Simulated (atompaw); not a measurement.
## sulfur (S): PAW (atompaw) pseudisation with PBE, scalar-relativistic reference atom.

Input for atompaw 4.2.0.5:

```
S 16
GGA-PBE scalarrelativistic loggrid 1500 logderivrange -18 5 576
3 3 0 0 0 0
3 1 4
0 0 0
c
v
v
v
v
2
1.05 0.80 1.05 1.05
n
n
y
0.4
y
2.8
n
custom rrkj vanderbiltortho besselshape
3 1 vpsmatchnc
0.70
0.80
0.45
1.00
1.05
1.05
PWSCFOUT
UPFDX 0.0125d0 UPFXMIN -7.d0 UPFZMESH 16.d0
END
```

Command:

```bash
atompaw < S.input > S.log
```

Resulting log (summary file):

```
[... start of the log left out ...]
   Valence                  :     -323.71068892607104

 PAW parameters:
       lmax =            2
         rc =    1.0497816913705691
        irc =          958
   rc_shape =   0.79981352783011384
    rc_vloc =    1.0497816913705691
    rc_core =    1.0497816913705691
   Vloc: VPS match (norm-conservation) with l= 3;e=   1.0000E+00
   Projector type: RRKJ pseudization + Vanderbilt ortho.
   Bessel compensation charge shape zeroed at   7.9981E-01

 Number of basis functions     6
 No.   n  nodes  l      Energy         Cp coeff         Occ
  1    2    1    0   -0.1556029E+02  0.3181918E+01  0.2000000E+01
  2    3    2    0   -0.1268327E+01  0.3365113E+00  0.2000000E+01
  3    2    0    1   -0.1150296E+02 -0.6621407E-01  0.6000000E+01
  4    3    1    1   -0.5151333E+00  0.4202634E+01  0.4000000E+01
  5  999    0    2    0.4000000E+00  0.4833114E+03  0.0000000E+00
  6  999    1    2    0.2800000E+01  0.2481699E+03  0.0000000E+00

 Eigenvalues of overlap operator (in the basis of projectors):
    1       -9.62259665E+02
    2        6.08500686E-01
    3        2.05038704E+00
    4        1.08388239E+01
    5        2.45922554E+03
    6        5.47597886E+03

The overlap operator has at least one negative eigenvalue!
It might be not positive definite...
Program is stopping.
This probably means that your projectors are too similar
or that your PAW basis is incomplete.
Advice: try to change your input parameters (f.i. : reference energies).
```

The run stopped because the overlap operator built from these waves and projectors is not positive definite.

The run took about 1.4 s on one core of a shared server CPU.
